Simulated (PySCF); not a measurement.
An unknown is described by computed data only.

Formula: C5H5F3S.

| Property | Result |
| --- | --- |
| 1H NMR | chemical shifts (computed TMS as zero) by class: 6.70 (1 H), 6.54 (1 H), 5.85 (1 H), 5.52 (1 H), 5.41 (1 H) ppm [GIAO PBE0/pcSseg-1] |
| Dipole | 1.81 D [PBE0/def2-SVPD] |
| Rotational structure | rotational constants A, B, C: 2.666, 0.768, 0.665 GHz [GFN2-xTB] |
| UV, first state | lowest singlet excitation: 5.02 eV (247 nm, f = 0.312) [TDDFT PBE0/def2-SVPD] |
| UV, strongest line | among the 6 lowest singlet transitions: S2 at 5.18 eV (239 nm, f = 0.369) [TDDFT PBE0/def2-SVPD] |
| 13C NMR | chemical shifts (computed TMS as zero) by class: 143.6 (1 C), 141.2 (1 C), 138.0 (1 C), 126.1 (1 C), 124.1 (1 C) ppm [GIAO PBE0/pcSseg-1] |
| Polarisability | 92.9 au [PBE0/def2-SVPD] |
| NMR, other nuclei | isotropic shieldings of nuclei other than C and H, by class: 224 (3 F), 345 (1 S) ppm [GIAO PBE0/pcSseg-1] |

Electronic properties: PySCF, gas phase, density fitting. Levels stand in brackets. Isolated species at its GFN2-xTB geometry (one conformer only). NMR classes are plain means over equivalent atoms (diastereotopic ones count apart unless rotation or inversion swaps them), as if these changed places fast.

Problem. What is the compound? Reason from the data.

Solution. Numbering: `[CH2:1]=[CH:2]/[CH:3]=[CH:4]/[S:5][C:6]([F:7])([F:8])[F:9]`. Its formula, C5H5F3S, gives 2 degrees of unsaturation: 0 rings and 2 π bonds in the structure found. 5 carbons fall into 5 classes; from least to most shielded: alkene CH carbon [C2] (143.6 ppm), CF3 carbon [C6] (141.2 ppm), alkene CH carbon [C3] (138.0 ppm), alkene CH carbon [C4] (126.1 ppm), terminal =CH2 carbon [C1] (124.1 ppm). Hydrogen classes from least to most shielded: 1 H on an alkene CH carbon, C3 (6.70 ppm), 1 H on an alkene CH carbon, C2 (6.54 ppm), 1 H on an alkene CH carbon, C4 (5.85 ppm), 1 H on a terminal =CH2 carbon, C1 (5.52 ppm), 1 H on a terminal =CH2 carbon, C1 (5.41 ppm). The other shieldings belong to: 224 ppm, fluorine of a CF3 group [F7/F8/F9]; 345 ppm, sulfide sulfur [S5]. By its constants the optimised geometry is an asymmetric top. Structure: `C=C/C=C/SC(F)(F)F`. Computed isomers that give other values at the same levels: `C#C[C@@H](F)C(F)(F)CS` (13C chemical shifts (computed TMS as zero) by class: 128.4 (1 C), 88.8 (1 C), 84.1 (1 C), 81.0 (1 C), 35.3 (1 C) ppm); `FC(F)(F)[C@@H]1C=CSC1` (rotational constant A: 2.831 GHz; this holds for the one conformer computed). The assignments are read from this structure; whether some other isomer fits the data as well wasn't checked.

Shape of the structure used: `[CH2:1]=[CH:2]/[CH:3]=[CH:4]/[S:5][C:6]([F:7])([F:8])[F:9]`: C1–C2–C3–C4 180°, C3–C4–S5–C6 -6°, C4–S5–C6–F7 -57°.

Time and hardware: 4 timed runs behind this (inputs of 14 atoms) took 21 to 60 s of wall time each, on one thread of various AMD EPYC and Arm Neoverse processors. Of these: TDDFT PBE0/def2-SVPD, 30 s; PBE0/pcSseg-1 NMR shielding (2 runs), 21 to 60 s each. Each time covers all that its run computed. The hosts were shared with other jobs, which can slow a run.
